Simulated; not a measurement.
Molecule: C4H8O (charge 0, singlet). 
Structure (B3LYP-D3(BJ)/def2-TZVP minimum search):
```
C
H 1 1.0995
C 1 1.5109 2 104.88
O 3 1.2031 1 125.47 2 120.13
H 3 1.1127 4 120.29 1 -179.51
C 1 1.5223 2 109.68 3 121.10
H 6 1.0896 1 111.26 2 -60.31
H 6 1.0910 7 108.64 1 -121.80
H 6 1.0910 7 107.43 8 -116.98
C 1 1.5357 2 107.29 3 -115.92
H 10 1.0904 1 110.34 2 -59.88
H 10 1.0919 11 107.93 1 -122.28
H 10 1.0920 11 108.02 12 -116.69
```

Basis-set convergence of Hartree-Fock and CCSD correlation energies (hartree) with the program. Cores are frozen in the correlated levels unless marked. Spin-orbit coupling is left out. Non-relativistic.

```json
[
 {"basis": "cc-pVDZ", "functions": "110", "E(HF)": "-231.00515", "E(corr, CCSD)": "-0.79779"},
 {"basis": "cc-pVTZ", "functions": "262", "E(HF)": "(withheld)", "E(corr, CCSD)": "(withheld)"}
]
```

**Question.** Complete the blanks.

**Answer.** 
- cc-pVTZ, E(HF): -231.07124
- cc-pVTZ, E(corr, CCSD): -0.95720
